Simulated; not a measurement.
Series: sandwiches with metal-metal bonds or inorganic rings. Gas-phase values, no solvent. Each species was relaxed from one start; no search for lower structures was made at this level. Multiplicities of some members were assumed. In the def2 sets, heavy atoms carry core potentials.

Method: the program with PBE0-D3(BJ)/def2-SVPD // PBE-D3(BJ)/def2-SVP. All candidates: neutral, multiplicity 1.

The HOMO–LUMO gap is 5.14 eV. The LUMO is -0.72 eV and the HOMO is -5.86 eV.

Question: Which member has these values?
A. diberyllocene Be2Cp2
B. dilithium silole Li2[C4H4Si]
C. Mg2Cp2
D. dilithium stannole Li2[C4H4Sn]

Answer: C, Mg2Cp2. The others give dilithium stannole Li2[C4H4Sn]: 4.17 eV, -0.67 eV, -4.85 eV; dilithium silole Li2[C4H4Si]: 4.66 eV, -0.67 eV, -5.33 eV; diberyllocene Be2Cp2: 5.96 eV, 0.60 eV, -5.36 eV
